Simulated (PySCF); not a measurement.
## Th(49+): ionisation energy

Th(49+) [Kr] 4d5 (6S) → Th(50+) [Kr] 4d4 (5D), as a difference of total energies. Calculation: PySCF 2.14, in an uncontracted even-tempered set (18 s from 6.1 bohr⁻², ratio 2.5; 14 p from 8 bohr⁻², ratio 2.5; 8 d from 8 bohr⁻², ratio 2.5; 4 f from 36 bohr⁻², ratio 2.7; 3 g from 54 bohr⁻², ratio 2.7); the spin-free X2C one-electron Hamiltonian (Gaussian nucleus). The calculations carry no spin-orbit coupling.

```tsv
method	ionisation energy (eV)
UHF	2771.2
PW91	2770.8
revPBE	2770.6
```

Spin-orbit coupling is strong in these open shells (close to jj coupling). The scalar numbers leave it out and a first-order estimate fails, so it can dominate the gap to the real levels.

Breit and QED terms and the two-electron picture change are absent.

For comparison: 2737 ± 4 eV (theoretical estimate listed by NIST; NIST Atomic Spectra Database, ionization energies).
